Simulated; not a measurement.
Reactions of C2H7Sb (`C[CH2][SbH2]`).

Isolated molecules relaxed with PBE0-D4/def2-TZVP; ΔE leaves out vibrations. CCSD(T)/CBS adds triple-zeta CCSD(T) − MP2 to the extrapolated MP2 energy (def2 sets, frozen cores). This one scheme is used for every species, atoms too. DFT in def2-TZVPP. Open shells (•) are unrestricted, without spin–orbit coupling. Spin–orbit coupling would lower the free atoms: a little for C. Elements past krypton have def2 core potentials. For Sb outer-core shells are correlated without core-valence functions, so the limit isn't a true one: a few kJ/mol of doubt a bond, and 10 to 20 or more in all where bonds break to atoms. Each species was taken in one conformer, which may not be the lowest.

```tsv
reaction	CCSD(T)/CBS(def2) (eV)
`C[CH2][SbH2]` + `C#CO` → `C#C[O][SbH2]` + ethane	?
`C[CH2][SbH2]` + `C=NCO` → `C=NC[O][SbH2]` + ethane	?
`C[CH2][SbH2]` + H₂ → `[CH3][SbH2]` + CH₄	-0.75
`C[CH2][SbH2]` + `[F][AlH2]` → `[F][AlH][SbH2]` + ethane	-0.95
`C[CH2][SbH2]` + ethane → `CC[CH2][SbH2]` + CH₄	-0.12
`C[CH2][SbH2]` + H₂ → stibine + ethane	-0.45
`C[CH2][SbH2]` + `O[SiH](O)/C=C/[SiH3]` → `C[CH2][SbH][SiH3]` + `C=C[SiH](O)O`	-0.43
`C[CH2][SbH2]` + `OBF` → `C[CH2][SbH][OH]` + `BF`	?
`C[CH2][SbH2]` → 2 C• + 7 H• + Sb•	34.29
```

Fill in the missing values. (Best estimate.)

The calculation gave: `C[CH2][SbH2]` + `C#CO` → `C#C[O][SbH2]` + ethane: -0.45 eV; `C[CH2][SbH2]` + `C=NCO` → `C=NC[O][SbH2]` + ethane: -0.30 eV; `C[CH2][SbH2]` + `OBF` → `C[CH2][SbH][OH]` + `BF`: +1.51 eV.

Largest T1 diagnostic: 0.015, for `C#C[O][SbH2]`.

Wall times of runs on species here (2 to 14 atoms): PBE0-D4/def2-TZVPP single point (19 runs), 0.05 to 29 s each on 2 to 4 threads, plus one NVIDIA H100 GPU for one of the runs; PBE0-D4/def2-TZVP vibrational analysis (15 runs), 0.15 s to 3.1 min each on 2 to 4 threads. They ran on various AMD EPYC, Arm Neoverse and Intel Xeon processors (where recorded). Some hosts and some GPUs were shared, so the times are rough. The program was a development build.
